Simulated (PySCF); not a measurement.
An unknown is described by computed data only.

Formula: C3H14OSi3.

| Item | Value |
| --- | --- |
| Valence photoelectron | vertical ionisation energy: 9.26 eV [ΔSCF B3LYP/def2-SVPD] |
| Triplet | lowest triplet excitation (Tamm–Dancoff): 5.35 eV [TDA B3LYP/def2-SVPD] |
| Polarisability | 126.9 au [B3LYP/def2-SVPD] |
| 13C NMR | chemical shifts (computed TMS as zero) by class: 23.6 (2 C), 16.5 (1 C) ppm [GIAO KT3/pcSseg-1] |
| 1H NMR | chemical shifts (computed TMS as zero) by class: 5.41 (2 H), 4.90 (3 H), 3.64 (2 H), 1.07 (6 H), 1.04 (1 H) ppm [GIAO KT3/pcSseg-1] |
| UV, strongest line | among the 10 lowest singlet transitions: S6 at 7.14 eV (174 nm, f = 0.298) [TDDFT B3LYP/def2-SVPD] |
| Rotational structure | rotational constants A, B, C: 4.583, 0.473, 0.444 GHz [PBE0-D3(BJ)/def2-SVP] |
| Dipole | 1.09 D [B3LYP/def2-SVPD] |
| UV, first state | lowest singlet excitation: 5.83 eV (213 nm, f = 0.012) [TDDFT B3LYP/def2-SVPD] |
| NMR, other nuclei | isotropic shieldings of nuclei other than C and H, by class: 336 (1 O), 387 (1 Si), 402 (1 Si), 422 (1 Si) ppm [GIAO KT3/pcSseg-1] |

Gas-phase values; electronic properties from PySCF, density fitting. Levels stand in brackets. Isolated species at its PBE0-D3(BJ)/def2-SVP geometry (one conformer only). Each NMR value is the plain mean over a class of atoms that symmetry, rotation or inversion makes alike.

Question: Propose a structure and show how it fits.

Answer: Numbering: `[CH3:1][CH:2]([CH3:3])[SiH2:4][SiH2:5][O:6][SiH3:7]`. Its formula, C3H14OSi3, gives 0 degrees of unsaturation, so no ring and no π bond. 3 carbons fall into 2 classes; from least to most shielded: methyl carbon [C1/C3] (23.6 ppm, 2 C), sp3 carbon bound to silicon [C2] (16.5 ppm). Hydrogen classes from least to most shielded: 2 H on an oxygen-bound silicon, Si5 (5.41 ppm), 3 H on an oxygen-bound silicon, Si7 (4.90 ppm), 2 H on an SiH2 silicon, Si4 (3.64 ppm), 6 H on 2 methyl carbons, C1/C3 (1.07 ppm), 1 H on an sp3 carbon bound to silicon, C2 (1.04 ppm). The other shieldings belong to: 336 ppm, siloxane oxygen [O6]; 387 ppm, oxygen-bound silicon [Si5]; 402 ppm, oxygen-bound silicon [Si7]; 422 ppm, SiH2 silicon [Si4]. S1 is mainly HOMO→LUMO (weight 0.96); the largest Löwdin shares of the orbital it empties are 0.24 on the SiH2 silicon, 0.23 on an oxygen-bound silicon, 0.13 on the siloxane oxygen and 0.11 on the sp3 carbon bound to silicon, of the orbital it fills 0.23 on an oxygen-bound silicon, 0.14 on an oxygen-bound silicon, 0.13 on the SiH2 silicon and 0.09 on the siloxane oxygen. The optimised geometry has point group C1 and is an asymmetric top. Structure: `CC(C)[SiH2][SiH2]O[SiH3]`. Computed isomers that give other values at the same levels: `CCC[SiH2]O[SiH2][SiH3]` (13C chemical shifts (computed TMS as zero) by class: 23.0 (1 C), 19.8 (1 C), 18.7 (1 C) ppm); `CC[Si@@H](C)O[SiH2][SiH3]` (13C chemical shifts (computed TMS as zero) by class: 12.8 (1 C), 9.0 (1 C), -2.5 (1 C) ppm); `CCOC([SiH3])([SiH3])[SiH3]` (rotational constant A: 1.501 GHz; this holds for the one conformer computed). The assignments are read from this structure; whether some other isomer fits the data as well wasn't checked.

Shape of the structure used: `[CH3:1][CH:2]([CH3:3])[SiH2:4][SiH2:5][O:6][SiH3:7]`: C1–C2–Si4–Si5 56°, C2–Si4–Si5–O6 173°, Si4–Si5–O6–Si7 -178°.

Wall times with 21 atoms in the input: KT3/pcSseg-1 NMR shielding (3 runs), 48 s to 2.5 min each; PBE0-D3(BJ)/def2-SVP geometry optimisation (2 runs), 4.4 to 12 min each; TDDFT B3LYP/def2-SVPD, 19 min. They ran on one thread of various Arm Neoverse and Intel Xeon processors. This isn't a like-for-like benchmark. The hosts were shared with other jobs.
